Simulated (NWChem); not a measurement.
Molecule: AlH₂SCl₂F; SMILES of its parts S.[F][Al]([Cl])[Cl]

```xyz
7

Al     0.1944    -0.2548     0.3942
F     -0.0017     0.0247     2.0238
Cl     1.9910     0.4372    -0.4653
Cl    -0.7216    -1.9473    -0.4493
S     -1.3839     1.5080    -0.3916
H     -0.6200     2.5637    -0.0255
H     -0.9472     1.5433    -1.6716
```
Atoms are numbered in this order, from 1.

Computed with NWChem. All runs use the structure optimised with PBE0/def2-SVP. GIAO values for the isolated, static molecule; σ is the absolute isotropic shielding, δ = σ(reference) − σ with the isolated reference molecule computed at the same levels (19F: trichlorofluoromethane, 1H: tetramethylsilane).

For level PBE/pcSseg-1:

| Quantity | Value |
|---|---|
| σ Al1 (ppm) | 457.3 |
| δ F2 (ppm) | -158.5 |
| σ Cl3 (ppm) | 907.5 |
| σ Cl4 (ppm) | 922.5 |
| δ H6 (ppm) | 2.73 |
| δ H7 (ppm) | 2.58 |

### Question
How do the values read with level LDA (Slater exchange, VWN5)/pcSseg-1 instead?

### Answer
| Quantity | Result |
|---|---|
| σ Al1 (ppm) | 440.0 |
| δ F2 (ppm) | -155.1 |
| σ Cl3 (ppm) | 885.8 |
| σ Cl4 (ppm) | 902.0 |
| δ H6 (ppm) | 2.87 |
| δ H7 (ppm) | 2.70 |
